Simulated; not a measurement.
The gradient vanishes at this geometry of Ge2H4Si.

```xyz
7

Ge     1.7334    -0.4373     0.0908
Si     1.4607     1.6598    -0.2813
Ge    -0.7985     0.1936    -0.0374
H      1.6782    -1.9530     0.3519
H     -1.4226     1.5735    -0.3157
H     -1.3392    -0.2777     1.3262
H     -1.3120    -0.7588    -1.1346
```
Charge 0, spin multiplicity 1.

### Question
Minimum or saddle, according to PBE0/def2-TZVP, restricted as run?

### Answer
First-order saddle, 65i cm⁻¹. Vibrational wavenumbers (cm⁻¹): 65i, 122, 211, 237, 382, 441 (the lowest ones). The lowest imaginary mode moves mainly H5, H7, H6. Stepping along it and relaxing lowers the energy by 2.30 kcal/mol: the bonds are kept (that point against this one: Ge–Si 2.15/2.56 against 2.15/2.70 Å; Ge–Ge 2.66 against 2.61 Å; sorted bond angles differing by up to 26°; H–Ge–Ge–Si torsions 80/180° against 1/123/124/180°), and the point group is then Cs (minimum). Another start of this set ends 14.8 kcal/mol lower than the final point (bonds 1 Ge–Ge, 1 Ge–H, 1 Ge–Si, 3 H–Si; Cs).
